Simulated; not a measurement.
Reactions of Br2GaH3OSi (`[SiH3][O][Ga]([Br])[Br]`).

Gas-phase electronic energies from the program, PBE0-D4/def2-TZVP geometries. CBS: MP2 limit from def2 TZ/QZ plus the TZ coupled-cluster correction, frozen cores. This one scheme is used for every species, atoms too. Double bonds are as drawn, so ΔE can hold a change between cis and trans. Functionals use def2-TZVPP. No spin–orbit coupling; open shells (•) take unrestricted orbitals. Spin–orbit coupling would lower the free atoms: a little for O, Si; clearly for Br, Ga. def2 core potentials past Kr. Bonds to Br, Ga, I, Mg, Sn are less sure, by a few kJ/mol each and by 10 to 20 or more in all where they break to atoms, as the def2 sets lack core-valence functions. Scalar relativity is left out up to krypton. One conformer a species, not always the lowest. Close contacts that the SMILES don't draw, and that count in the energies: S···B 2.17 Å in `BC=S`; S···B 2.10 Å in `BC([SiH3])=S`.

```tsv
reaction	ωB97M-V (eV)	HF/CBS(def2) (eV)
`[SiH3][O][Ga]([Br])[Br]` + `FC1C=C1` → `[SiH3][O][GaH][Br]` + `FC1(Br)C=C1`	1.71	1.97
`[SiH3][O][Ga]([Br])[Br]` + `O/C=C\I` → `[OH][Ga]([Br])[O][SiH3]` + `Br/C=C/I`	0.83	0.91
`[SiH3][O][Ga]([Br])[Br]` + H–F → `[F][Ga]([Br])[Br]` + `O[SiH3]`	-0.11	-0.15
`[SiH3][O][Ga]([Br])[Br]` → 2 Br• + Ga• + 3 H• + O• + Si•	25.28	18.89
`[SiH3][O][Ga]([Br])[Br]` + NH₃ → `[NH2][Ga]([Br])[Br]` + `O[SiH3]`	0.24	0.32
`[SiH3][O][Ga]([Br])[Br]` + CH₄ → `[CH3][Ga]([Br])[Br]` + `O[SiH3]`	0.68	0.87
`[SiH3][O][Ga]([Br])[Br]` + `[MgH][Br]` → `[Br][Ga]([Br])[Br]` + `[MgH][O][SiH3]`	0.02	0.14
`[SiH3][O][Ga]([Br])[Br]` + `N=[C](O)[GaH2]` → `O/[C]([GaH2])=N/[SiH3]` + `[OH][Ga]([Br])[Br]`	0.36	0.67
`[SiH3][O][Ga]([Br])[Br]` + `BC=S` → `BC([SiH3])=S` + `[OH][Ga]([Br])[Br]`	0.87	1.16
`[SiH3][O][Ga]([Br])[Br]` + `[NH2][Sn][NH2]` → `[NH2][Ga]([Br])[Br]` + `[NH2][Sn][O][SiH3]`	-0.34	-0.29
```

**Question.** Give the CCSD(T)/CBS values in the same order. (Best estimate.)

**Answer.** The program gave: 1.76, 0.74, 0.01, 25.76, 0.25, 0.70, -0.02, 0.37, 0.87, -0.37 eV.

Largest T1 diagnostic: 0.021, for `BC=S`.

Wall times of runs on species here (2 to 11 atoms): PBE0-D4/def2-TZVPP single point (24 runs), 0.15 to 12 s each on 2 to 4 threads; wB97M-V/def2-TZVPP single point (24 runs), 0.55 to 36 s each on 2 to 4 threads; PBE0-D4/def2-TZVP relaxation (24 runs), 0.76 s to 2.7 min each on 2 to 4 threads, plus one NVIDIA H100 GPU for 2 of the runs; PBE0-D4/def2-TZVP vibrational analysis (23 runs), 1.2 s to 3.5 min each on 2 to 4 threads, plus one NVIDIA H100 GPU for 2 of the runs. They ran on various AMD EPYC, Arm Neoverse and Intel Xeon processors (where recorded). Some hosts and some GPUs were shared, so the times are rough. The program was a development build.
